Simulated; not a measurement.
Input (B3LYP-D3(BJ)/def2-TZVP):

Input:
```yaml
crystal:
  periodic: [false, false, false]
  atoms:
    - {symbol: Zn, position_ang: [-0.59604098, -0.67646153, -0.62128403]}
    - {symbol: Cl, position_ang: [0.66754783, 0.63779477, 0.62587918]}
basis:
  gaussian:
    orbitals: def2-TZVP
hamiltonian:
  xc: b3lyp
  dispersion: d3bj
magnetization: {spin_polarized: true, initial_magnetization: 1}
relax: {f_tol: 0.002, max_steps: 150}
```

End of the output:

```
the calculation of the forces begins
reference -60945.17866334 eV, -2239.6940057521 hartree; 24, 23 occupied and 61, 62 virtual orbitals, 678 factors
relax step   2: F+E_penalty+E_count = -60945.24477576 eV  Δ(F+E_penalty+E_count) = -2.034e-3 eV  max|allowed force component| = 5.845e-2 eV/Å  Δτ_max = 0.0064 Å  (29 SCF iters, accepted)
these checks for a lower state are left out or cut short: starts, cluster_reference, orbital_swaps, neighbouring_geometries, increment
integrals: 0.03 GiB planned
678 factors; integrals over basis functions are off by at most 3.0e-4 eV
mean field: 0.41 GiB planned
mean field -60945.17903791 eV, -2239.6940195173 hartree, gradient 1.1e-5 eV, S^2 0.752008; 0 other end points of the search recorded, 0 dependent functions left out
the calculation of the forces begins
reference -60945.17922566 eV, -2239.6940264167 hartree; 24, 23 occupied and 61, 62 virtual orbitals, 678 factors
relax step   3: F+E_penalty+E_count = -60945.24525833 eV  Δ(F+E_penalty+E_count) = -4.826e-4 eV  max|allowed force component| = 2.403e-3 eV/Å  Δτ_max = 0.0051 Å  (29 SCF iters, accepted)
these checks for a lower state are left out or cut short: starts, cluster_reference, orbital_swaps, neighbouring_geometries, increment
integrals: 0.03 GiB planned
678 factors; integrals over basis functions are off by at most 3.0e-4 eV
mean field: 0.41 GiB planned
mean field evaluation 32: about -60945.1331 eV, gradient 2.0e-1 eV
mean field -60945.17903495 eV, -2239.6940194082 hartree, gradient 2.9e-5 eV, S^2 0.752009; 0 other end points of the search recorded, 0 dependent functions left out
the calculation of the forces begins
reference -60945.17922269 eV, -2239.6940263078 hartree; 24, 23 occupied and 61, 62 virtual orbitals, 678 factors
relax step   4: F+E_penalty+E_count = -60945.24525907 eV  Δ(F+E_penalty+E_count) = -7.356e-7 eV  max|allowed force component| = 6.392e-4 eV/Å  Δτ_max = 0.0002 Å  (22 SCF iters, accepted)
integrals: 0.03 GiB planned
678 factors; integrals over basis functions are off by at most 3.0e-4 eV
mean field: 0.41 GiB planned
mean field -60945.17903495 eV, -2239.6940194082 hartree, gradient 2.9e-5 eV, S^2 0.752009; 1 other end points of the search recorded, 0 dependent functions left out
the calculation of the forces begins
reference -60945.17922269 eV, -2239.6940263078 hartree; 24, 23 occupied and 61, 62 virtual orbitals, 678 factors
Total energy: -60945.24544682 eV, -2239.6964599995 hartree
Atom 0 at    -0.589633    -0.669797    -0.614960 Å, force     0.000615     0.000639     0.000607 eV/Å
Atom 1 at     0.661140     0.631130     0.619555 Å, force    -0.000615    -0.000639    -0.000607 eV/Å
Dipole moment:    -0.331606    -0.344903    -0.327295 e Å
```
